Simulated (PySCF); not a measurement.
**How a change of structure moves an absorption spectrum**

Theory: TDDFT PBE0/def2-SVPD, vertical, gas phase, core orbitals frozen in the response (PySCF). Geometries: GFN2-xTB; one conformer of each isolated species. Triplets are in the Tamm–Dancoff approximation. 'Strongest' means the level of largest summed f among the lowest 8 singlets; it needn't be the same kind of state in each.

Parent: `C[C@@H]1C[C@@H]1C(=O)Cl`, with lowest singlet excitation energy 5.18 eV, HOMO energy -8.43 eV, energy of the strongest computed level 6.70 eV, LUMO energy -1.12 eV, lowest triplet energy 4.68 eV. Its spectrum: 5.18 eV (f 0.001); 6.16 eV (f 0.004); 6.70 eV (f 0.160); 6.91 eV (f 0.067); 7.06 eV (f 0.064).

Shifts from the parent:

```csv
change,SMILES,Δ S1 (eV),Δ HOMO (eV),Δ strongest (eV),Δ LUMO (eV),Δ T1 (eV)
Cl replaced by F,C[C@@H]1C[C@@H]1C(=O)F,+0.86,-0.37,+0.73,+0.53,+0.80
H replaced by CH3,CC1(C)C[C@@H]1C(=O)Cl,-0.01,+0.10,-0.12,+0.02,-0.01
```

Problem. Predict the same shifts for this change: H replaced by F (`C[C@@]1(F)C[C@H]1C(=O)Cl`).

Solution. Δ lowest singlet excitation energy -0.02 eV, Δ HOMO energy -0.17 eV, Δ energy of the strongest computed level -0.12 eV, Δ LUMO energy -0.28 eV, Δ lowest triplet energy -0.03 eV. Spectrum: 5.16 eV (f 0.001); 6.01 eV (f 0.025); 6.58 eV (f 0.173); 6.85 eV (f 0.015); 7.05 eV (f 0.057). No change lowers S1 by more than 0.03 eV, and it rises most with Cl replaced by F (+0.86 eV). S1 is simply the lowest singlet of each species and needn't be the same kind of state throughout.

Cost: 4 timed runs behind this (TDDFT PBE0/def2-SVPD; inputs of 14 to 17 atoms) needed 42 to 77 s of wall time each, on one thread of various Arm Neoverse processors (where recorded). Some hosts were shared with other jobs, which can slow a run.
